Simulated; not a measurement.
Molecular dynamics of C3H5BO2

input.yaml

```yaml
crystal:
  periodic: [false, false, false]
  atoms:
    - { symbol: C, position_ang: [-0.697134, -0.905772, 1.117957] }
    - { symbol: B, position_ang: [0.109901, 0.049658, 0.154403] }
    - { symbol: C, position_ang: [0.638611, -0.133789, -1.32382] }
    - { symbol: O, position_ang: [-0.415624, 0.933296, -1.126362] }
    - { symbol: C, position_ang: [0.510285, 1.522348, 0.298746] }
    - { symbol: O, position_ang: [0.771175, 2.710831, 0.435903] }
    - { symbol: H, position_ang: [-0.005787, -1.462813, 1.779119] }
    - { symbol: H, position_ang: [-1.270387, -1.655438, 0.541909] }
    - { symbol: H, position_ang: [-1.407103, -0.361485, 1.766958] }
    - { symbol: H, position_ang: [0.222482, -0.982236, -1.90401] }
    - { symbol: H, position_ang: [1.60888, 0.2284, -1.719904] }
magnetization:
  spin_polarized: true
basis:
  gaussian: { orbitals: STO-3G }
hamiltonian:
  xc: pbe
  dispersion: d4
md:
  timestep: 0.5
  n_steps: 218
  ensemble: nvt_langevin
  temperature: 1000.0
  initial_velocities: maxwell_boltzmann
  seed: 764961
  friction: 0.02
```

Run as:

```bash
$ dft run input.yaml --threads 1 --pin off --max-ram 2048MiB --backend cpu --events-out ev --progress --plain --runs-dir out
```

It starts from a relaxed structure.

Output, in part (step lines, the closing report, with atoms numbered from 0):

```
md step     0: t =     0.00 fs  T =   909.1 K  F+E_penalty+E_count = -7850.10946768 eV  E_kin = 1.292600 eV  (28 SCF iters)
[... lines left out ...]
Total energy: -7849.23282874 eV, -288.4539860550 hartree
Atom 0 at    -0.924321    -0.843324    -0.094663 Å, force    -2.324455     0.964930     3.036104 eV/Å
Atom 1 at    -0.003486     0.340516    -0.428524 Å, force     2.684503     1.401797     0.723665 eV/Å
Atom 2 at     1.381091     0.444053    -1.308337 Å, force     2.616102    -0.245829     0.505767 eV/Å
Atom 3 at     0.176844     1.219971    -1.645226 Å, force    -0.281845     0.360809    -1.845738 eV/Å
Atom 4 at     0.308098     1.734416     0.254355 Å, force    -1.046906    -2.068928    -0.232655 eV/Å
Atom 5 at     0.628886     2.887504     0.363531 Å, force     0.518716     1.794158     0.651850 eV/Å
Atom 6 at    -1.942695    -0.600718    -0.575292 Å, force     1.339365    -1.583122     0.166575 eV/Å
Atom 7 at    -1.171443    -0.853170     1.055477 Å, force     0.495853     0.279077    -2.003681 eV/Å
Atom 8 at    -0.391240    -1.793009    -0.217248 Å, force    -0.694442    -0.584521    -1.014812 eV/Å
Atom 9 at     1.631671    -0.456713    -1.964772 Å, force    -0.611324     0.899760     0.345461 eV/Å
Atom 10 at     2.408584     1.054006    -1.093332 Å, force    -2.695568    -1.218130    -0.332538 eV/Å
Dipole moment:     0.061453    -0.024545     0.114014 e Å
```

The steps, from the saved trajectory:

| time (fs) | T (K) | potential energy less start (eV) |
| --- | --- | --- |
| 0.0 | 909 | 0.000 |
| 3.5 | 504 | 0.407 |
| 7.0 | 439 | 0.645 |
| 10.5 | 541 | 0.369 |
| 14.0 | 536 | 0.604 |
| 17.5 | 533 | 0.690 |
| 21.0 | 665 | 0.481 |
| 24.5 | 603 | 0.553 |
| 28.0 | 653 | 0.639 |
| 31.5 | 910 | 0.367 |
| 35.0 | 695 | 0.613 |
| 38.5 | 729 | 0.744 |
| 42.0 | 995 | 0.687 |
| 45.5 | 878 | 0.690 |
| 49.0 | 757 | 0.585 |
| 52.5 | 976 | 0.480 |
| 56.0 | 718 | 0.688 |
| 59.5 | 874 | 0.659 |
| 63.0 | 836 | 0.693 |
| 66.5 | 897 | 0.576 |
| 70.0 | 984 | 0.767 |
| 73.5 | 797 | 0.976 |
| 77.0 | 888 | 1.031 |
| 80.5 | 1203 | 0.966 |
| 84.0 | 1219 | 1.028 |
| 87.5 | 939 | 1.254 |
| 91.0 | 976 | 1.087 |
| 94.5 | 952 | 1.107 |
| 98.0 | 852 | 1.109 |
| 101.5 | 958 | 0.969 |
| 105.0 | 868 | 1.102 |
| 108.5 | 1166 | 0.894 |

All steps were run. A run of 0.11 ps of so small a system gives no equilibrium averages. Limits of this set-up: minimal basis.

The same pairs are bonded in the first frame and the last. Pairs count as bonded within 1.25 times the sum of covalent radii (0.12 Å more for H–H).

Last frame:

```xyz
11
Properties=species:S:1:pos:R:3
C -0.924 -0.843 -0.095
B -0.004 0.341 -0.428
C 1.381 0.444 -1.308
O 0.177 1.220 -1.645
C 0.308 1.734 0.254
O 0.629 2.888 0.363
H -1.943 -0.601 -0.575
H -1.171 -0.853 1.056
H -0.391 -1.793 -0.217
H 1.632 -0.457 -1.965
H 2.409 1.054 -1.093
```

Run time: 15 min on 1 thread of Intel(R) Xeon(R) Platinum 8259CL CPU @ 2.50GHz (Skylake/Cascade Lake) (shared host), peak memory 0.13 GiB.
